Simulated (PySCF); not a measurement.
C₄H₁₀OSi₂.
SMILES: `[SiH3][SiH2]O[C@]12C[C@H]1C2`

Computed, not measured: TDDFT PBE0/def2-SVPD, vertical, gas phase, core orbitals frozen in the response (PySCF 2.14.0, density-fitted response routines). Isolated species at its GFN2-xTB geometry (one conformer only). Torsions of this conformer, `[SiH3:1][SiH2:2][O:3][C@:4]12[CH2:5][C@H:6]1[CH2:7]2`: Si1–Si2–O3–C4 177°, Si2–O3–C4–C5 44°.

A / s⁻¹ = 0.6670 f (ν̃ / cm⁻¹)² and τ = 1/A in vacuum; |μ| follows from f = (2/3) ΔE |μ|² (atomic units, 1 au = 2.5417 D); ∫σ dE = 109.76 f Mb·eV.

The rates are for emission to S0 at the absorption energy, with no other channel.

Energies and rates of the computed singlets with f of 0.002 or more:

```tsv
state	E (eV)	A (s⁻¹)
S2	5.87	4.14×10⁷
S3	6.28	7.11×10⁶
S4	6.38	3.94×10⁶
S5	6.50	1.41×10⁷
S6	6.82	8.72×10⁷
S7	6.92	2.97×10⁷
S8	7.08	5.37×10⁷
```

Q: Go back from the rates to the oscillator strengths and transition dipoles.

A: f = A / (0.6670 ν̃²), and |μ| follows from f:

```csv
state,f,|μ| (D),τ,"main configurations (H = HOMO, L = LUMO)"
S2,0.028,1.12,24 ns,H→L+1 (99%)
S3,0.0042,0.42,140 ns,"H→L+2 (74%), H→L+3 (21%)"
S4,0.0022,0.30,250 ns,"H→L+3 (73%), H→L+2 (21%)"
S5,0.0077,0.56,71 ns,H-1→L (95%)
S6,0.043,1.29,11 ns,"H→L+4 (53%), H→L+5 (41%)"
S7,0.014,0.74,34 ns,"H→L+5 (45%), H→L+4 (26%), H→L+6 (21%)"
S8,0.025,0.96,19 ns,H-2→L (88%)
```

Q: Suppose S2 emitted 0.3 eV lower with the same transition dipole. How would A change?

A: At fixed |μ|, A goes as the cube of the energy: (5.57/5.87)³ = 0.85, which makes τ about 28 ns.

Q: How much energy does a mole of photons resonant with S6 carry?

A: 6.819 eV × 96.485 = 658 kJ/mol (157 kcal/mol).

Q: By what factor does the largest A in the list exceed the smallest?

A: S6 has 22 times the rate of S4.

Time and hardware: the TDDFT PBE0/def2-SVPD run behind this (17 atoms in its input) needed 48 s on one thread of Arm Neoverse V2, with a peak memory of 0.87 GiB. The host was shared with other jobs.
